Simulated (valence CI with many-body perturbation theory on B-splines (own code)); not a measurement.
Questions on Ds103+

Level of theory: valence CI with perturbative core correlation (CI+MBPT): five valence electrons over a frozen Dirac-Fock core [He], radial functions for each j: 9 s, 9 p, 8 d, 6 f, 3 g, 1 h, with the one-electron correlation potential Σ1 (screened to all orders), the two-electron term Σ2, the three-electron term Σ3, Breit, model QED; selected single and double excitations, second order for the rest (own B-spline code, finite nucleus).

No measured spectrum was set against this ion. As an estimate, large intervals hold to a few tenths of a per cent, small ones and those within an open d or f shell to about a per cent. Among the levels kept, up to 1700 cm⁻¹ of a level comes from second order outside the variational space, and about a tenth of that is noise between levels of different J, which matters for small intervals.

Levels are named by their leading jj configuration (3d3/2^4 stands for four electrons in 3d with j = 3/2), which in mixed levels can hold well under half, so a name can repeat and another be missing.

Rates and lifetimes use the calculated energies. Strong lines usually hold to 10 to 20 %, long lifetimes can be off by a factor of two.

**Question.** What is the ground level?

**Answer.** (2s^2 2p1/2^2 2p3/2) J=3/2, composition 50 % 2s2 2p3 2P° + 28 % 2s2 2p3 2D° + 23 % 2s2 2p3 4S°, g = 1.254.

**Question.** What are the static dipole polarisabilities of the lowest levels?

**Answer.** (2s^2 2p1/2^2 2p3/2) J=3/2 5.48e-06 (tensor 6.5e-07) bohr³, of which the core gives 2.52e-08.

**Question.** How well does LS coupling describe the low levels?

**Answer.** Among the lowest 20 levels the leading LS term, summed over configurations, holds 61 % on average. For single configurations the figures are 61 % in LS and 100 % in jj coupling. Terms mix most in the J = 3/2 level at 21640 eV, where the leading one holds 37 %.

**Question.** Among levels below 32862 eV, which E1 lines absorb most strongly from the ground level?

**Answer.** to (2s^2 2p1/2^2 3d5/2) J=5/2 at 0.05537 nm, f = 0.527; to (2s^2 2p1/2 2p3/2 3d3/2) J=5/2 at 0.03883 nm, f = 0.380; to (2s 2p1/2^2 2p3/2^2) J=3/2 at 0.1140 nm, f = 0.293.

**Question.** Where does the other parity begin?

**Answer.** At (2s 2p1/2^2 2p3/2^2) J=5/2, 10677 eV.

Run time: the calculation behind this took 3.2 min of wall time on one thread of Intel Xeon Platinum 8375C (Ice Lake). The host was shared with other jobs.
